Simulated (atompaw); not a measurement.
## Pseudopotential generation for carbon (C): PAW (atompaw), PBE, scalar-relativistic.

C (Z = 6), PAW, made with atompaw 4.2.0.5 (PBE, scalar-relativistic). Core [He], reference 2s2 2p1 (charge +1). Waves: 2s (bound): rc 3.00 bohr; 2s channel at 0.1 Ry: rc 3.00 bohr; 2p (bound): rc 3.00 bohr; 2p channel at -0.9 Ry: rc 3.00 bohr; 3d channel at -0.2 Ry: rc 3.00 bohr; 3d channel at 0.2 Ry: rc 3.00 bohr. Local part: troulliermartins scheme with l = 3 at 0.5 Ry, radius 2.95 bohr. Core correction: smooth core density matched at 2.30 bohr. Augmentation charge: besselshape compensation charge, radius 2.80 bohr; PAW radius 3.00 bohr; waves and projectors: custom polynom2 7 10 vanderbiltortho.

Calculated quality:

```json
{"Cutoffs needed": "8 Ry and 21 Ry (the cutoffs (Ry, on a coarse ladder) from which the occupation-weighted sum of valence levels, in a spherical-Bessel basis at the reference potential, stays within 10 and 1 mRy of its value at 400 Ry)", "Ghost test": "no extra level below or beside the all-electron valence levels (s, p, d, f tested) (spherical-Bessel basis up to 400 Ry, 20 bohr box)", "Lowest eigenvalue of the overlap operator": "0.74 (s channel)", "Overlap eigenvalues printed by atompaw (projector basis)": "0.805, 0.931, 5.39, 1.22e+03, 5.15e+03, 8.25e+03", "Share of each valence orbital outside the PAW sphere": "2s 2 %, 2p 5 %"}
```

Generation and tests took about 0.56 s on one core of a shared server CPU.
